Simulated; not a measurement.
Candidate structures and what became of them. [Cl6HOSi2]+, drawn as Cl[Si](Cl)(Cl)[OH+][Si](Cl)(Cl)Cl. Multiplicity 1 throughout.

Each start was first relaxed at a cheaper level, as named. Atoms are numbered as in the pre-relaxed start A:

```xyz
10

Cl    -1.5642     0.1065    -2.3228
Si    -1.3905     0.8620    -0.5078
Cl    -0.3484     2.5288    -0.3607
Cl    -2.9778     0.7043     0.6694
O     -0.2833    -0.3692     0.3289
Si     1.5494    -0.6549     0.3229
Cl     2.0130    -0.3550    -1.5694
Cl     1.5749    -2.5344     0.9528
Cl     2.1920     0.7079     1.5979
H     -0.7650    -0.9958     0.8890
```
Charge +1, spin multiplicity 1.

The numbers are results of PBE/def2-SVP, restricted as run, not measurements.

```json
[
 {"": "A", "start": "torsions set: Cl1-Si2-O5-Si6 = 90 deg, Si2-O5-Si6-Cl7 = -60 deg; pre-relaxed with GFN2-xTB", "first stationary point": "very flat minimum", "final structure": "same bonds", "point group; torsions Cl1-Si2-O5-Si6, Si2-O5-Si6-Cl7 (°)": "C2; 81, -40", "ΔE (kcal/mol)": "0.0"},
 {"": "B", "start": "reference geometry (rough xTB geometry); pre-relaxed with GFN2-xTB", "first stationary point": "very flat minimum", "final structure": "same bonds", "point group; torsions Cl1-Si2-O5-Si6, Si2-O5-Si6-Cl7 (°)": "C2; -81, 41", "ΔE (kcal/mol)": "0.0"},
 {"": "C", "start": "torsions set: Cl1-Si2-O5-Si6 = 180 deg, Si2-O5-Si6-Cl7 = -60 deg; pre-relaxed with GFN2-xTB", "first stationary point": "very flat minimum", "final structure": "same bonds", "point group; torsions Cl1-Si2-O5-Si6, Si2-O5-Si6-Cl7 (°)": "C2; 160, -80", "ΔE (kcal/mol)": "0.0"}
]
```

ΔE is the electronic energy of the final structure above the lowest one found. Bonds are judged by distance (1.2 times the sum of covalent radii, 1.32 for bridging hydrogen, 1.5 where pieces are held stiffly; atoms across a flat four-ring of two O, N, S or halogen bridges, and doubly bridged s-block atoms, are not joined). An optimiser finds the nearest stationary point, so a lower structure may exist.
